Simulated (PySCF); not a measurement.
C5H15NSi, charge -1, doublet, at a GFN2-xTB geometry (a state made from the parent by changing its charge; the spin is typed, not shown lowest) (in this run its highest filled SCF level lies above zero, so its values depend strongly on the basis, on diffuse functions most of all), atoms displaced at random by about 0.03 Å a coordinate. Base run: B3LYP/STO-3G, gradient run with PySCF.

The PySCF input:
```python
from pyscf import gto, scf, dft

mol = gto.M(
    atom='''
C     1.81933308   -0.69575826    1.28276855
N     1.28912692    0.20069391    0.37096366
C     2.23801723    0.65237047   -0.64694450
Si   -0.51906245   -0.23025631   -0.26903176
C    -2.30260975   -1.00299095   -1.06531883
C    -1.16317047   -0.18328381    1.53416126
C    -0.80044404    1.52143940   -0.99068492
H     1.17959912   -1.10405622    1.97524380
H     2.36405352   -1.63400380    0.85256961
H     2.71244928   -0.19525576    1.85204523
H     2.68855934   -0.20268108   -1.19756758
H     1.66765885    1.20017303   -1.40056622
H     2.99779502    1.20613484   -0.18108143
H    -2.45971141   -1.97336137   -0.71227919
H    -3.09801112   -0.36928209   -0.75466330
H    -2.18901027   -1.05229403   -2.09873505
H    -0.62217190    0.42674673    2.23141838
H    -1.31488779   -1.21004726    1.90469022
H    -2.26398048    0.20513291    1.59889397
H    -1.83923578    1.80355132   -0.92303562
H    -0.55562414    1.51060511   -2.12022625
H    -0.18530421    2.20067699   -0.52619446
''',
    basis='sto-3g',
    charge=-1,
    spin=1,
    verbose=3,
)

mf = dft.UKS(mol)
mf.xc = 'b3lyp'
mf.kernel()
g = mf.nuc_grad_method()
grad = g.kernel()
```

The coordinate followed is z of atom 7.

Each row names what was changed in the base input (with any setting that the change needs).

```csv
change,dE/dx (Eh/bohr),net force (Eh/bohr)
base,0.066020,0.000021
finite difference step (bohr) = 0.05; conv_tol = 1e-11,0.065577,-
conv_tol = 1e-6,0.066015,0.000021
grids.level = 5; grid_response = on,0.066013,0.000000
density fitting = on; auxbasis_response = off,0.065761,0.001705
finite difference step (bohr) = 1e-5; conv_tol = 1e-11,0.066030,-
grids.level = 0; grid_response = on,0.065561,0.000000
grids.level = 0; grid_response = off,0.065637,0.004513
grids.level = 5; grid_response = off,0.066013,0.000012
finite difference step (bohr) = 1e-3; conv_tol = 1e-11,0.066030,-
finite difference step (bohr) = 0.2; conv_tol = 1e-11,0.058724,-
grids.level = 1; grid_response = on,0.066008,0.000000
```

The net force is zero for an exact gradient.

Open shells are given as the SCF converged; they aren't shown to be the lowest states, and a large step between rows can be another state.
